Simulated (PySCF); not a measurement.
Species: C2H10SSi2.
Atom-mapped SMILES: `[SiH3:1][CH:2]([SiH3:3])[CH2:4][SH:5]` (hydrogens: H6, H7, H8 on Si1; H9 on C2; H10, H11, H12 on Si3; H13, H14 on C4; H15 on S5)

Geometry (GFN2-xTB, Å), atoms numbered from 1 in this order:
```
atom  x, y, z in Å
Si1    1.927   -0.437    0.174
C2     0.031   -0.242    0.270
Si3   -0.544    1.526    0.724
C4    -0.592   -0.698   -1.032
S5    -2.414   -0.514   -1.066
H6     2.501   -0.125    1.481
H7     2.459    0.456   -0.855
H8     2.247   -1.823   -0.180
H9    -0.321   -0.912    1.064
H10    0.348    2.035    1.768
H11   -1.912    1.508    1.238
H12   -0.458    2.362   -0.472
H13   -0.374   -1.744   -1.255
H14   -0.252   -0.088   -1.869
H15   -2.650   -1.295   -0.012
```

Method: TDDFT CAM-B3LYP/def2-SVPD, vertical, gas phase, core orbitals frozen in the response in PySCF.

Ground-to-excited transition dipoles (e·a0, same axes as the geometry; the sign carries no meaning), for the states with f of 0.002 or more among the lowest 8:

| state | E (eV) | μx | μy | μz |
| --- | --- | --- | --- | --- |
| S1 | 5.488 | 0.097 | 0.149 | 0.124 |
| S2 | 6.137 | -0.190 | -0.302 | -0.222 |
| S3 | 7.139 | 0.460 | 0.175 | 0.258 |
| S4 | 7.168 | 0.099 | 0.192 | 0.247 |
| S6 | 7.311 | 0.241 | 0.301 | 0.134 |
| S8 | 7.740 | -0.354 | -0.235 | -0.339 |

Question: Work out the oscillator strengths.

Answer: f = (2/3) ΔE |μ|² with ΔE in hartree (27.2114 eV).

```
state  |μ|² (au)  |μ| (D)      f
   S1      0.047     0.55  0.006
   S2      0.177     1.07  0.027
   S3      0.309     1.41  0.054
   S4      0.108     0.83  0.019
   S6      0.167     1.04  0.030
   S8      0.295     1.38  0.056
```

Question: Which bond between heavy atoms lies closest to the direction of the S8 transition dipole?

Answer: C2–C4, at 21° from it; next C4–S5 at 52°.

Question: What angle do the transition dipoles of S3 and S6 make?

Answer: |cos θ| = |μa·μb| / (|μa| |μb|) = 0.87, so θ ≈ 29° (taken between 0 and 90°, since the signs are arbitrary).

Question: How is the summed strength of these states shared among x, y and z?

Answer: (2/3) Σ ΔE μα² gives 0.080 for x, 0.055 for y and 0.057 for z, 0.192 in all.

Question: What peak molar absorption coefficient would the strongest computed level give as a lone Gaussian band 0.3 eV wide at half height?

Answer: ε(max) = 2.175×10⁸ f / FWHM, with the width in cm⁻¹. S8: 2.175×10⁸ × 0.0560 / 2420 ≈ 5000 L mol⁻¹ cm⁻¹.

On one thread of an Arm Neoverse N1, no GPU, on a shared host, this took 75 s wall (grids of density and orbitals included) and 0.89 GiB of memory at its peak.

One conformer stands for the species.

Without π bonds the low states may be Rydberg-like; a valence basis with one diffuse set may place them up to an eV too high.
